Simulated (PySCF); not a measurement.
C7H16Si2.
SMILES with atom numbers: `[CH2:1]1[CH2:2][CH2:3][CH:4]([SiH:5]2[CH2:6][SiH2:7][CH2:8]2)[CH2:9]1` (hydrogens: H10, H11 on C1; H12, H13 on C2; H14, H15 on C3; H16 on C4; H17 on Si5; H18, H19 on C6; H20, H21 on Si7; H22, H23 on C8; H24, H25 on C9)

The same species was optimised twice, with GFN2-xTB and with PBE0-D3(BJ)/def2-SVP (PySCF), and the same property calculations (PySCF, gas phase) were run on both structures.

| coordinate | GFN2-xTB | PBE0-D3(BJ)/def2-SVP | change |
| --- | --- | --- | --- |
| C6–Si7 (Å) | 1.919 | 1.904 | -0.015 |
| C4–Si5 (Å) | 1.899 | 1.884 | -0.015 |
| Si7–C8 (Å) | 1.917 | 1.903 | -0.014 |
| Si5–C8 (Å) | 1.920 | 1.908 | -0.012 |
| Si5–C6 (Å) | 1.920 | 1.909 | -0.011 |
| C3–C4 (Å) | 1.528 | 1.535 | +0.007 |
| C4–C9 (Å) | 1.527 | 1.534 | +0.007 |
| C2–C3 (Å) | 1.536 | 1.541 | +0.005 |
| C1–C2 (Å) | 1.541 | 1.545 | +0.004 |
| C1–C9 (Å) | 1.532 | 1.534 | +0.002 |
| Si5–C8–Si7 (°) | 91.9 | 87.6 | -4.3 |
| Si5–C6–Si7 (°) | 91.8 | 87.6 | -4.2 |
| C6–Si7–C8 (°) | 87.9 | 91.9 | +4.0 |
| C6–Si5–C8 (°) | 87.7 | 91.5 | +3.8 |
| C4–Si5–C6 (°) | 114.3 | 112.2 | -2.1 |
| C3–C4–Si5 (°) | 114.1 | 114.8 | +0.7 |
| C4–Si5–C8 (°) | 113.4 | 112.8 | -0.6 |
| C3–C4–C9 (°) | 101.9 | 102.3 | +0.4 |
| C3–C4–Si5–C6 (°) | 64 | 66 | +2 |

Rotational constants: A = 2419, B = 646.4, C = 612.3 MHz (GFN2-xTB) against A = 2379, B = 672.5, C = 634.6 MHz (PBE0-D3(BJ)/def2-SVP). Point groups within 0.08 Å: C1 and C1.

On the GFN2-xTB structure: HOMO (eV) -7.55 [PBE0/pcSseg-1]; LUMO (eV) 0.27 [PBE0/pcSseg-1]; dipole (D) 0.66 [PBE0/pcSseg-1]; GIAO shielding of C1/C2 (mean) (ppm) 159.2 [PBE0/pcSseg-1]; GIAO shielding of C3/C9 (mean) (ppm) 155.5 [PBE0/pcSseg-1]; GIAO shielding of C4 (ppm) 156.5 [PBE0/pcSseg-1]; GIAO shielding of Si5 (ppm) 351.9 [PBE0/pcSseg-1]; GIAO shielding of C6/C8 (mean) (ppm) 191.0 [PBE0/pcSseg-1]; GIAO shielding of Si7 (ppm) 385.8 [PBE0/pcSseg-1].

What do these properties become on the PBE0-D3(BJ)/def2-SVP structure?

```json
{"property": "HOMO (eV)", "level": "PBE0/pcSseg-1", "on GFN2-xTB": "-7.55", "on PBE0-D3(BJ)/def2-SVP": "-7.41", "change": "+0.14"}
{"property": "LUMO (eV)", "level": "PBE0/pcSseg-1", "on GFN2-xTB": "0.27", "on PBE0-D3(BJ)/def2-SVP": "0.45", "change": "+0.18"}
{"property": "dipole (D)", "level": "PBE0/pcSseg-1", "on GFN2-xTB": "0.66", "on PBE0-D3(BJ)/def2-SVP": "0.75", "change": "+0.09"}
{"property": "energy, GFN2-xTB geometry as zero (kcal/mol)", "level": "PBE0/pcSseg-1", "on GFN2-xTB": "0.0", "on PBE0-D3(BJ)/def2-SVP": "-2.8", "change": "-2.8"}
{"property": "GIAO shielding of C1/C2 (mean) (ppm)", "level": "PBE0/pcSseg-1", "on GFN2-xTB": "159.2", "on PBE0-D3(BJ)/def2-SVP": "157.3", "change": "-1.9"}
{"property": "GIAO shielding of C3/C9 (mean) (ppm)", "level": "PBE0/pcSseg-1", "on GFN2-xTB": "155.5", "on PBE0-D3(BJ)/def2-SVP": "153.9", "change": "-1.6"}
{"property": "GIAO shielding of C4 (ppm)", "level": "PBE0/pcSseg-1", "on GFN2-xTB": "156.5", "on PBE0-D3(BJ)/def2-SVP": "156.3", "change": "-0.2"}
{"property": "GIAO shielding of Si5 (ppm)", "level": "PBE0/pcSseg-1", "on GFN2-xTB": "351.9", "on PBE0-D3(BJ)/def2-SVP": "352.4", "change": "+0.5"}
{"property": "GIAO shielding of C6/C8 (mean) (ppm)", "level": "PBE0/pcSseg-1", "on GFN2-xTB": "191.0", "on PBE0-D3(BJ)/def2-SVP": "192.8", "change": "+1.8"}
{"property": "GIAO shielding of Si7 (ppm)", "level": "PBE0/pcSseg-1", "on GFN2-xTB": "385.8", "on PBE0-D3(BJ)/def2-SVP": "383.3", "change": "-2.5"}
```

The heavy atoms differ by 0.069 Å rms after alignment. Among bonds between heavy atoms C4–Si5, C6–Si7 and Si7–C8 change most and about equally (-0.015 to -0.014 Å). Changes are differences of the printed values. Neither structure is proved a minimum here.

Wall time of the runs with 25 atoms in the input: PBE0/pcSseg-1 NMR shielding (2 runs), 40 to 77 s each; PBE0-D3(BJ)/def2-SVP geometry optimisation, 6.1 min. They ran on one thread of AMD EPYC 9R45 or Arm Neoverse V1. This isn't a like-for-like benchmark. The hosts were shared with other jobs, which can slow a run.
